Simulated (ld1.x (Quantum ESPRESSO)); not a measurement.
## PW91 PAW dataset for V, scalar-relativistic all-electron reference.

```
Element                 : V (Z = 23)
Generator               : ld1.x (Quantum ESPRESSO) 7.5
Type                    : PAW
Functional              : PW91
Relativity              : scalar-relativistic
Frozen core             : [Ne] 3s2
Valence charge          : 11
Reference configuration : 3p6 3d3 4s2 4p0
Partial waves           : 4s (bound): rcut 2.95, rcutus 3.30 bohr; 4s channel at 4.6 Ry: rcut 2.95, rcutus 3.30 bohr; 3p (bound): rcut 1.40, rcutus 1.55 bohr; 4p (bound, empty): rcut 1.40, rcutus 1.55 bohr; 3d (bound): rcut 1.70, rcutus 2.10 bohr; 3d channel at 4.9 Ry: rcut 1.70, rcutus 2.10 bohr
Local potential         : all-electron potential smoothed inside 1.80 bohr (lloc = -1)
Core correction         : Bessel-smoothed model core inside 1.20 bohr
Augmentation charge     : BESSEL, radius 1.45 bohr
```

All-electron outer shells of the reference configuration (PW91, scalar-relativistic, ld1.x):

```csv
shell,level (eV),outermost node (bohr),outermost maximum (bohr)
2p,-503.47,–,0.21
3s,-70.24,0.38,0.82
3p,-44.08,0.35,0.84
3d,-5.23,–,0.90
4s,-4.75,1.17,2.76
4p,-1.48,1.30,3.63
```

Task: Does the generator finish with these settings?

Result: Yes, a potential is produced and its reference levels are reproduced.

Task: Is the overlap operator S = 1 + Σ q|β⟩⟨β| positive definite (Bessel basis up to 400 Ry)?

Result: No: its lowest eigenvalue is -0.029, in the s channel, so the generalised eigenproblem breaks down once the basis is large enough.

Task: Tests: 3p6 3d3 4s1 4p0; 3p6 3d3 4s0 4p0; 3p6 3d2 4s0 4p0; 3p6 3d2 4s2 4p0; 3p6 3d2 4s2 4p1; 3p6 3d1 4s0 4p0; 3p6 3d4 4s1 4p0. Which has the largest error in its energy relative to the reference configuration, and how large is it?

Result: 3p6 3d1 4s0 4p0, with -379 meV (all-electron minus pseudo) on +97.10 eV.

The ghost test of this file was not conclusive. Its overlap operator is not positive definite in a basis up to 400 Ry (lowest eigenvalue s -0.03), so the file is unfit for use: the generalised eigenproblem breaks down once the basis is large enough, and its test numbers describe a broken file.

The calculation behind this took 1.7 s (wall time) on one thread (processor not recorded).
